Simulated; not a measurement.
Reactions of `CCO[Si](C)(C)C`.

Program: an electronic-structure code. Geometries: PBE0-D4/def2-TZVP. ΔE: electronic, gas phase. CCSD(T)/CBS adds triple-zeta CCSD(T) − MP2 to the extrapolated MP2 energy (def2 sets, frozen cores). This one scheme is used for every species. Functionals use def2-TZVPP. For As, Ga, Ge outer-core shells are correlated without core-valence functions, which leaves a few kJ/mol of doubt a bond. Scalar relativity is left out up to krypton. Each species was taken in one conformer, which may not be the lowest.

```json
{"reaction": "`CCO[Si](C)(C)C` + `C#[C][Ga]([Cl])[Cl]` → `C[Si](C)(C)[Ga]([Cl])[Cl]` + `C#COCC`", "HF/CBS(def2) (eV)": "2.09", "B2PLYP (eV)": "1.83"}
{"reaction": "`CCO[Si](C)(C)C` → `C[SiH](C)C` + `CC=O`", "HF/CBS(def2) (eV)": "1.68", "B2PLYP (eV)": "1.78"}
{"reaction": "`CCO[Si](C)(C)C` + `C=C[NH][GeH3]` → `C=C[N]([GeH3])[Si](C)(C)C` + `CCO`", "HF/CBS(def2) (eV)": "0.73", "B2PLYP (eV)": "0.52"}
{"reaction": "`CCO[Si](C)(C)C` + `N[AsH2]` → `CC[AsH]N` + `C[Si](C)(C)O`", "HF/CBS(def2) (eV)": "-0.47", "B2PLYP (eV)": "-0.60"}
{"reaction": "`CCO[Si](C)(C)C` + `CCO` → `CCO[Si](C)(C)OCC` + CH₄", "HF/CBS(def2) (eV)": "-1.38", "B2PLYP (eV)": "-1.29"}
{"reaction": "`CCO[Si](C)(C)C` + `NN` → `C[Si](C)(C)NN` + `CCO`", "HF/CBS(def2) (eV)": "0.67", "B2PLYP (eV)": "0.58"}
{"reaction": "`CCO[Si](C)(C)C` + H–F → `C[Si](C)(C)F` + `CCO`", "HF/CBS(def2) (eV)": "-0.66", "B2PLYP (eV)": "-0.57"}
{"reaction": "`CCO[Si](C)(C)C` → `CCOC` + `C[Si]C`", "HF/CBS(def2) (eV)": "4.15", "B2PLYP (eV)": "4.22"}
{"reaction": "`CCO[Si](C)(C)C` + `[F][AlH][F]` → `C[Si](C)(C)[Al]([F])[F]` + `CCO`", "HF/CBS(def2) (eV)": "1.29", "B2PLYP (eV)": "1.10"}
{"reaction": "`CCO[Si](C)(C)C` + `OB(O)S` → `CCSB(O)O` + `C[Si](C)(C)O`", "HF/CBS(def2) (eV)": "-0.28", "B2PLYP (eV)": "-0.40"}
```

(1) Give the CCSD(T)/CBS values in the same order. (An estimate is asked.)

Largest T1 diagnostic: 0.014, for `CC=O`.

Answers

(1) Computed: 1.92, 1.97, 0.37, -0.66, -1.28, 0.57, -0.46, 4.35, 1.10, -0.45 eV.

Wall times of runs on species here (2 to 25 atoms): PBE0-D4/def2-TZVPP single point (24 runs), 0.15 to 9 s each on 2 to 8 threads, plus one NVIDIA H100 GPU for 6 of the runs; PBE0-D4/def2-TZVP vibrational analysis (18 runs), 1.2 s to 5.2 min each on 2 to 4 threads, plus one NVIDIA H100 GPU for 3 of the runs. They ran on various AMD EPYC, Arm Neoverse and Intel Xeon processors (where recorded). Some hosts and some GPUs were shared with other jobs. The program was a development build.
